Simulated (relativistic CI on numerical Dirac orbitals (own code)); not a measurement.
Inner-shell lines of Ba²⁶⁺

These numbers are calculated, not measured: Dirac-Coulomb-Breit CI, separate exchange-only KLI orbitals for each configuration, model QED (radiative potential, 1s self-energy scaled to tabulated hydrogen-like ionisation energies), valence Slater integrals scaled by 0.85 (own radial code, finite nucleus).

CI space (outside the closed core [Ne] 3s2 3d10): 3p6 4s2, 3p5 4s2 4d, 3p5 4s2 5s, 3p5 4s2 5d, 3p5 4s 4p 5d, 3p6 4s 4p, 3p5 4s 4p 5s. Levels of other configurations are missing.

The table holds the strongest lines. The upper levels have an inner-shell vacancy. Auger decay, open to those above the ionisation limit, is not computed, and radiative decays to configurations outside the model are missing too. Absolute energies can be off by a few tenths of a per cent, and at this charge the scaling can make term splittings too narrow, so close lines can change order. LS names give the leading component, which can be well under half, for lower levels too. Brackets number the levels in order of energy.

```csv
λ (Å),Upper,Lower,A (s⁻¹),gA (s⁻¹)
11.2476,3p5 4s2 4d 1P°_1 [12],3p6 4s2 1S_0 [1],1.84e+13,5.53e+13
10.5477,3p5 4s2 4d 3D°_1 [15],3p6 4s2 1S_0 [1],8.49e+12,2.55e+13
8.81545,3p5 4s 4p 5d 3D_1 [63],3p6 4s 4p 3P°_0 [2],4.40e+12,1.32e+13
8.8147,3p5 4s 4p 5d 3P_2 [104],3p6 4s 4p 3P°_2 [4],2.33e+12,1.16e+13
8.81337,3p5 4s 4p 5d 3D_2 [81],3p6 4s 4p 3P°_1 [3],4.38e+12,2.19e+13
8.81241,3p5 4s 4p 5d 3D_1 [82],3p6 4s 4p 3P°_1 [3],6.95e+12,2.09e+13
8.81222,3p5 4s 4p 5d 3D_2 [83],3p6 4s 4p 3P°_1 [3],2.79e+12,1.39e+13
8.81159,3p5 4s2 5d 1P°_1 [44],3p6 4s2 1S_0 [1],9.08e+12,2.73e+13
8.81152,3p5 4s 4p 5d 1D_2 [141],3p6 4s 4p 1P°_1 [5],3.39e+12,1.69e+13
8.80756,3p5 4s 4p 5d 5P_1 [109],3p6 4s 4p 3P°_2 [4],6.82e+12,2.04e+13
8.80709,3p5 4s 4p 5d 1P_1 [143],3p6 4s 4p 1P°_1 [5],6.44e+12,1.93e+13
8.8067,3p5 4s 4p 5d 3D_3 [111],3p6 4s 4p 3P°_2 [4],2.82e+12,1.97e+13
8.79629,3p5 4s 4p 5d 3D_3 [116],3p6 4s 4p 3P°_2 [4],3.20e+12,2.24e+13
8.36616,3p5 4s 4p 5d 3D_2 [160],3p6 4s 4p 3P°_1 [3],2.39e+12,1.19e+13
8.36566,3p5 4s 4p 5d 5F_1 [155],3p6 4s 4p 3P°_0 [2],3.71e+12,1.11e+13
8.36315,3p5 4s2 5d 3D°_1 [125],3p6 4s2 1S_0 [1],4.69e+12,1.41e+13
8.36227,3p5 4s 4p 5d 3D_3 [173],3p6 4s 4p 3P°_2 [4],2.80e+12,1.96e+13
8.35933,3p5 4s 4p 5d 3D_2 [176],3p6 4s 4p 3P°_2 [4],3.05e+12,1.53e+13
8.35869,3p5 4s 4p 5d 3D_2 [191],3p6 4s 4p 1P°_1 [5],3.08e+12,1.54e+13
8.35455,3p5 4s 4p 5d 3P_1 [179],3p6 4s 4p 3P°_2 [4],3.84e+12,1.15e+13
```

Run time: the calculation behind this needed 0.38 s on one thread (processor not recorded).
